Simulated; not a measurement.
Relaxation of WCl6 (multiplicity 3). Method: PBE0/def2-SVP with def2 ECPs, unrestricted.

Input:
```yaml
crystal:
  periodic: [false, false, false]
  atoms:
    - { symbol: W, position_ang: [-0.014, -0.0132, 0.0073] }
    - { symbol: Cl, position_ang: [2.0109, 0.8693, -0.6449] }
    - { symbol: Cl, position_ang: [0.6791, 0.085, 2.163] }
    - { symbol: Cl, position_ang: [-0.6608, -0.0808, -2.2025] }
    - { symbol: Cl, position_ang: [-2.0211, -0.8656, 0.7345] }
    - { symbol: Cl, position_ang: [-0.8314, 2.1143, 0.1529] }
    - { symbol: Cl, position_ang: [0.8371, -2.109, -0.2103] }
basis:
  gaussian: { orbitals: def2-SVP }
hamiltonian:
  xc: pbe0
magnetization:
  spin_polarized: true
  initial_magnetization: 2
relax:
  f_tol: 0.004
  max_steps: 150
  escape_saddle: false
```

Output:

```
[...]
the calculation of the forces begins
reference -76917.57483016 eV, -2826.6687384035 hartree; 59, 57 occupied and 81, 83 virtual orbitals, 1388 factors
relax step   6: F+E_penalty+E_count = -76917.57477673 eV  Δ(F+E_penalty+E_count) = -4.968e-2 eV  max|allowed force component| = 8.324e-1 eV/Å  Δτ_max = 0.0939 Å  (162 SCF iters, accepted)
these checks for a lower state are left out or cut short: starts, cluster_reference, orbital_swaps, neighbouring_geometries, increment
integrals: 0.12 GiB planned
1389 factors; integrals over basis functions are off by at most 1.0e-4 eV
mean field: 2.44 GiB planned
mean field -76917.64247296 eV, -2826.6712242307 hartree, gradient 2.6e-7 eV, S^2 2.009520; 0 other end points of the search recorded, 0 dependent functions left out
the calculation of the forces begins
reference -76917.64252606 eV, -2826.6712261821 hartree; 59, 57 occupied and 81, 83 virtual orbitals, 1389 factors
relax step   7: F+E_penalty+E_count = -76917.64247296 eV  Δ(F+E_penalty+E_count) = -6.770e-2 eV  max|allowed force component| = 1.208e0 eV/Å  Δτ_max = 0.0975 Å  (153 SCF iters, accepted)
these checks for a lower state are left out or cut short: starts, cluster_reference, orbital_swaps, neighbouring_geometries, increment
integrals: 0.12 GiB planned
1389 factors; integrals over basis functions are off by at most 1.1e-4 eV
mean field: 2.44 GiB planned
mean field evaluation 256: about -76917.7489 eV, gradient 3.2e-2 eV
mean field -76917.74893749 eV, -2826.6751367299 hartree, gradient 8.4e-6 eV, S^2 2.009369; 0 other end points of the search recorded, 0 dependent functions left out
the calculation of the forces begins
reference -76917.74899030 eV, -2826.6751386707 hartree; 59, 57 occupied and 81, 83 virtual orbitals, 1389 factors
relax step   8: F+E_penalty+E_count = -76917.74893749 eV  Δ(F+E_penalty+E_count) = -1.065e-1 eV  max|allowed force component| = 1.087e0 eV/Å  Δτ_max = 0.1429 Å  (109 SCF iters, accepted)
these checks for a lower state are left out or cut short: starts, cluster_reference, orbital_swaps, neighbouring_geometries, increment
integrals: 0.12 GiB planned
1390 factors; integrals over basis functions are off by at most 9.3e-5 eV
mean field: 2.43 GiB planned
mean field -76917.77276093 eV, -2826.6760122252 hartree, gradient 4.5e-7 eV, S^2 2.009298; 0 other end points of the search recorded, 0 dependent functions left out
the calculation of the forces begins
reference -76917.77281365 eV, -2826.6760141628 hartree; 59, 57 occupied and 81, 83 virtual orbitals, 1390 factors
relax step   9: F+E_penalty+E_count = -76917.77276093 eV  Δ(F+E_penalty+E_count) = -2.382e-2 eV  max|allowed force component| = 6.867e-1 eV/Å  Δτ_max = 0.1937 Å  (130 SCF iters, accepted)
these checks for a lower state are left out or cut short: starts, cluster_reference, orbital_swaps, neighbouring_geometries, increment
integrals: 0.12 GiB planned
1389 factors; integrals over basis functions are off by at most 9.4e-5 eV
mean field: 2.44 GiB planned
mean field evaluation 288: about -76917.8350 eV, gradient 3.5e-5 eV
mean field -76917.83499907 eV, -2826.6782994347 hartree, gradient 4.3e-7 eV, S^2 2.009403; 0 other end points of the search recorded, 0 dependent functions left out
the calculation of the forces begins
reference -76917.83505185 eV, -2826.6783013742 hartree; 59, 57 occupied and 81, 83 virtual orbitals, 1389 factors
relax step  10: F+E_penalty+E_count = -76917.83499907 eV  Δ(F+E_penalty+E_count) = -6.224e-2 eV  max|allowed force component| = 2.890e-1 eV/Å  Δτ_max = 0.0752 Å  (135 SCF iters, accepted)
these checks for a lower state are left out or cut short: starts, cluster_reference, orbital_swaps, neighbouring_geometries, increment
integrals: 0.12 GiB planned
1389 factors; integrals over basis functions are off by at most 1.2e-4 eV
mean field: 2.43 GiB planned
mean field -76917.72255830 eV, -2826.6741673128 hartree, gradient 1.6e-6 eV, S^2 2.010135; 0 other end points of the search recorded, 0 dependent functions left out
the calculation of the forces begins
reference -76917.72261032 eV, -2826.6741692242 hartree; 59, 57 occupied and 81, 83 virtual orbitals, 1389 factors
relax step  11: F+E_penalty+E_count = -76917.72255830 eV  Δ(F+E_penalty+E_count) = +1.124e-1 eV  max|allowed force component| = 1.267e0 eV/Å  Δτ_max = 0.1740 Å  (89 SCF iters, rejected (line search))
these checks for a lower state are left out or cut short: starts, cluster_reference, orbital_swaps, neighbouring_geometries, increment
integrals: 0.12 GiB planned
1389 factors; integrals over basis functions are off by at most 9.5e-5 eV
mean field: 2.43 GiB planned
mean field evaluation 320: about -76917.8427 eV, gradient 1.8e-5 eV
mean field -76917.84266170 eV, -2826.6785810312 hartree, gradient 2.4e-6 eV, S^2 2.009517; 0 other end points of the search recorded, 0 dependent functions left out
the calculation of the forces begins
reference -76917.84271439 eV, -2826.6785829674 hartree; 59, 57 occupied and 81, 83 virtual orbitals, 1389 factors
relax step  12: F+E_penalty+E_count = -76917.84266170 eV  Δ(F+E_penalty+E_count) = -7.663e-3 eV  max|allowed force component| = 6.824e-2 eV/Å  Δτ_max = 0.0461 Å  (82 SCF iters, accepted)
these checks for a lower state are left out or cut short: starts, cluster_reference, orbital_swaps, neighbouring_geometries, increment
integrals: 0.12 GiB planned
1389 factors; integrals over basis functions are off by at most 9.5e-5 eV
mean field: 2.43 GiB planned
mean field -76917.84253985 eV, -2826.6785765533 hartree, gradient 6.2e-6 eV, S^2 2.009534; 0 other end points of the search recorded, 0 dependent functions left out
the calculation of the forces begins
reference -76917.84259254 eV, -2826.6785784897 hartree; 59, 57 occupied and 81, 83 virtual orbitals, 1389 factors
relax step  13: F+E_penalty+E_count = -76917.84253985 eV  Δ(F+E_penalty+E_count) = +1.218e-4 eV  max|allowed force component| = 6.413e-2 eV/Å  Δτ_max = 0.0286 Å  (83 SCF iters, rejected (line search))
these checks for a lower state are left out or cut short: starts, cluster_reference, orbital_swaps, neighbouring_geometries, increment
integrals: 0.12 GiB planned
1389 factors; integrals over basis functions are off by at most 9.4e-5 eV
mean field: 2.43 GiB planned
mean field evaluation 352: about -76917.8444 eV, gradient 6.6e-6 eV
mean field -76917.84440223 eV, -2826.6786449945 hartree, gradient 3.7e-7 eV, S^2 2.009528; 0 other end points of the search recorded, 0 dependent functions left out
the calculation of the forces begins
reference -76917.84445493 eV, -2826.6786469310 hartree; 59, 57 occupied and 81, 83 virtual orbitals, 1389 factors
relax step  14: F+E_penalty+E_count = -76917.84440223 eV  Δ(F+E_penalty+E_count) = -1.741e-3 eV  max|allowed force component| = 1.803e-2 eV/Å  Δτ_max = 0.0143 Å  (133 SCF iters, accepted)
these checks for a lower state are left out or cut short: starts, cluster_reference, orbital_swaps, neighbouring_geometries, increment
integrals: 0.12 GiB planned
1389 factors; integrals over basis functions are off by at most 9.4e-5 eV
mean field: 2.43 GiB planned
mean field -76917.84454068 eV, -2826.6786500822 hartree, gradient 2.9e-7 eV, S^2 2.009526; 0 other end points of the search recorded, 0 dependent functions left out
the calculation of the forces begins
reference -76917.84459337 eV, -2826.6786520188 hartree; 59, 57 occupied and 81, 83 virtual orbitals, 1389 factors
relax step  15: F+E_penalty+E_count = -76917.84454068 eV  Δ(F+E_penalty+E_count) = -1.384e-4 eV  max|allowed force component| = 1.918e-3 eV/Å  Δτ_max = 0.0067 Å  (130 SCF iters, accepted)
integrals: 0.12 GiB planned
1389 factors; integrals over basis functions are off by at most 9.4e-5 eV
mean field: 2.43 GiB planned
mean field evaluation 384: about -76917.8445 eV, gradient 3.1e-3 eV
mean field evaluation 416: about -76917.7867 eV, gradient 3.8e-1 eV
mean field -76917.84454068 eV, -2826.6786500822 hartree, gradient 2.9e-7 eV, S^2 2.009526; 7 other end points of the search recorded, 0 dependent functions left out
the calculation of the forces begins
reference -76917.84459337 eV, -2826.6786520188 hartree; 59, 57 occupied and 81, 83 virtual orbitals, 1389 factors
Total energy: -76917.84459337 eV, -2826.6786520188 hartree
Atom 0 at    -0.096140    -0.056040     0.207334 Å, force     0.001555     0.000863    -0.001918 eV/Å
Atom 1 at     1.886770     0.841727    -1.042870 Å, force     0.000500    -0.000315     0.000016 eV/Å
Atom 2 at     0.678500     0.069136     2.344094 Å, force     0.000814     0.000780     0.000913 eV/Å
Atom 3 at    -0.345737     0.057309    -2.287067 Å, force     0.000309     0.000154    -0.000474 eV/Å
Atom 4 at    -2.126090    -0.913059     0.777817 Å, force    -0.001260    -0.000622     0.000193 eV/Å
Atom 5 at    -0.835171     2.098824     0.179609 Å, force    -0.001379     0.000360     0.001065 eV/Å
Atom 6 at     0.837668    -2.097898    -0.178918 Å, force    -0.000540    -0.001220     0.000205 eV/Å
Dipole moment:     0.037571     0.021996    -0.082141 e Å
```

Vibrations at the relaxed geometry, end of the output:

```
the calculation of the forces begins
reference -76917.84463190 eV, -2826.6786534348 hartree; 59, 57 occupied and 81, 83 virtual orbitals, 1385 factors
Total energy: -76917.84463933 eV, -2826.6786537079 hartree
Atom 0 at    -0.096140    -0.056040     0.207334 Å, force     0.001379     0.000700    -0.001957 eV/Å
Atom 1 at     1.886769     0.841727    -1.042870 Å, force     0.000592    -0.000321    -0.000025 eV/Å
Atom 2 at     0.678500     0.069136     2.344094 Å, force     0.000681     0.000720     0.001349 eV/Å
Atom 3 at    -0.345737     0.057309    -2.287067 Å, force     0.000403     0.000198    -0.000585 eV/Å
Atom 4 at    -2.126090    -0.913059     0.777817 Å, force    -0.001425    -0.000785     0.000674 eV/Å
Atom 5 at    -0.835171     2.098824     0.179610 Å, force    -0.001179     0.000434     0.000705 eV/Å
Atom 6 at     0.837668    -2.097898    -0.178918 Å, force    -0.000451    -0.000946    -0.000161 eV/Å
Dipole moment:     0.037566     0.021994    -0.082142 e Å
Vibrations: 55.07 60.89 108.23 134.58 145.07 147.13 169.30 181.12 185.79 229.80 295.75 373.42 387.08 390.40 406.13 cm⁻¹, zero-point energy 0.202699 eV
```

Outcome: the intended bonds are there, in a shape that is six-coordinate with largest angles of 168° and 165°, with a short Cl···Cl contact of 2.67 Å; minimum. Spin–orbit coupling is left out, which matters for heavy atoms. At this level the state lies 1.56 eV above the end found at multiplicity 1. <S²> = 2.01. Bonds are judged by distance (1.2 times the sum of covalent radii, 1.32 for bridging hydrogen, 1.5 where pieces are held stiffly; atoms across a flat four-ring of two O, N, S or halogen bridges, and doubly bridged s-block atoms, are not joined).
